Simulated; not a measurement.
Bk, configuration [Rn] 5f9 7s2 (the NIST ground configuration).

Calculated with a radial shooting solver on a logarithmic mesh with Libxc functionals: scalar-relativistic Kohn-Sham, TASK exchange with Perdew-Wang LDA correlation, spin-polarised, spherical densities, finite nucleus; open shells are filled with parallel spins first (spin-orbit coupling, left out, can overturn this in heavy ions); meta-GGA in the generalised Kohn-Sham scheme; Fermi nuclear charge, rms radius 5.82 fm (estimated from 0.836 A^(1/3) + 0.57 fm).

Energy parts (hartree):
| part | energy |
|---|---|
| total | -32049.7251 |
| kinetic | 38545.6150 |
| electron-nucleus | -81926.4991 |
| Hartree | 11847.3969 |
| exchange-correlation | -516.2379 |

Orbitals (lengths in bohr, moments of r in powers of bohr; r(90%) holds 90 % of the orbital's charge):
orbital	occ.	eigenvalue (hartree)	r(90%)
1s down	1	-4858.934	0.0235
1s up	1	-4858.934	0.0235
2s up	1	-929.1797	0.0828
2s down	1	-929.1793	0.0828
2p up	3	-757.1262	0.0820
2p down	3	-757.1256	0.0820
3s up	1	-239.2329	0.201
3s down	1	-239.2006	0.201
3p up	3	-191.9519	0.213
3p down	3	-191.9175	0.213
3d up	5	-154.0254	0.200
3d down	5	-153.9979	0.200
4s up	1	-63.13846	0.420
4s down	1	-63.11888	0.420
4p up	3	-47.66427	0.460
4p down	3	-47.64865	0.460
4d up	5	-33.17092	0.487
4d down	5	-33.15262	0.487
4f up	7	-18.21773	0.495
4f down	7	-18.18545	0.495
5s up	1	-14.46478	0.852
5s down	1	-14.37699	0.850
5p up	3	-9.55077	0.971
5p down	3	-9.43067	0.968
5d up	5	-4.64982	1.15
5d down	5	-4.49718	1.15
6s up	1	-2.17786	1.90
6s down	1	-2.04030	1.93
6p up	3	-0.98882	2.41
6p down	3	-0.89007	2.49
5f up	7	-0.19107	1.94
7s up	1	-0.15563	6.01
7s down	1	-0.14615	6.23
5f down	2	-0.03073	2.13

The highest occupied level is 5f down at -0.836 eV. The spin density at the nucleus is 3.64 e/bohr^3 (1s 0.14, 2s -2.75, 3s -27.53, 4s 28.51, 5s -96.28, 6s 83.08, 7s 18.48). The electron density at the nucleus is 1.061e+07 e/bohr^3 (large components only). For comparison, the ionisation energy in NIST's Atomic Spectra Database is 6.198 eV (measured). In exact Kohn-Sham theory the highest level is minus the ionisation energy, but local and semilocal functionals leave it too shallow, through self-interaction and a potential that decays too fast; potentials with the right tail come closer.

Empty levels of this run are not shown, since the potential may be unsettled where no density lies.

The calculation behind this took 0.55 s of wall time on one thread (processor not recorded).
